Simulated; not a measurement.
The numbers below are computed, except where a source is named.
Species: the oxygen ion O2+. Configuration: 1s1 2s2 2p2 3p1 (not the ground configuration).

Code: a radial shooting solver on a logarithmic mesh with Libxc functionals. Model: scalar-relativistic Kohn-Sham, BLYP, spin-unpolarised, spherical densities, point nucleus.

Energy parts (eV):
| part | energy |
|---|---|
| total | -1406.493 |
| kinetic | 1405.025 |
| electron-nucleus | -3181.418 |
| Hartree | 509.911 |
| exchange-correlation | -140.011 |

Orbitals (lengths in bohr, moments of r in powers of bohr; r(90%) holds 90 % of the orbital's charge):
| orbital | occ. | eigenvalue (eV) | r(90%) |
|---|---|---|---|
| 1s | 1 | -642.2900 | 0.342 |
| 2s | 2 | -75.9377 | 1.44 |
| 2p | 2 | -62.6084 | 1.39 |
| 3s | 0 | -19.0570 | 4.07 |
| 3p | 1 | -15.7856 | 4.36 |
| 3d | 0 | -11.0946 | 4.89 |

The highest occupied level is 3p at -15.786 eV. The configuration is held as typed, so some empty levels lie below it. Summed over all electrons, <r^2> = 13.63 bohr^2, which gives a Langevin (diamagnetic) susceptibility term of -10.8 x 10^-6 cm^3/mol.

Run time: the calculation behind this needed 0.07 s on one thread (processor not recorded).
